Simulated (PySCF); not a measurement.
**Radial density of Rn²⁺ (radon, charge +2)**

BHandHLYP, [Xe] 4f14 5d10 6s1 6p5, high-spin 3P determinant (an excited configuration). Computed with PySCF 2.14 in aug-cc-pwCVTZ-PP with ECP60MDF (8s7p6d4f1g, 96 functions), with a scalar-relativistic core potential. This is the valence pseudo-density: the core potential removes the inner electrons and smooths the orbitals near the nucleus.

```tsv
r (bohr)	4πr²ρ (e/bohr)	4πr²(ρα − ρβ)
0.00274	1.320e-05	0.0000
0.00461	3.612e-05	0.0000
0.00776	9.331e-05	0.0000
0.0131	0.0002102	0.0000
0.0220	0.0003757	0.0001
0.0369	0.0005530	0.0001
0.0621	0.0006777	0.0001
0.104	0.001914	0.0001
0.176	0.01709	0.0005
0.296	0.3206	0.0122
0.497	7.408	0.2569
0.836	25.46	0.0549
1.41	9.071	1.0444
2.37	3.154	0.8860
3.98	0.2441	0.0276
6.69	0.0009651	0.0000
11.3	1.258e-05	0.0000
```

Energies and moments cover only the electrons outside the core potential. Spin-orbit coupling, absent here, splits the open shell strongly.
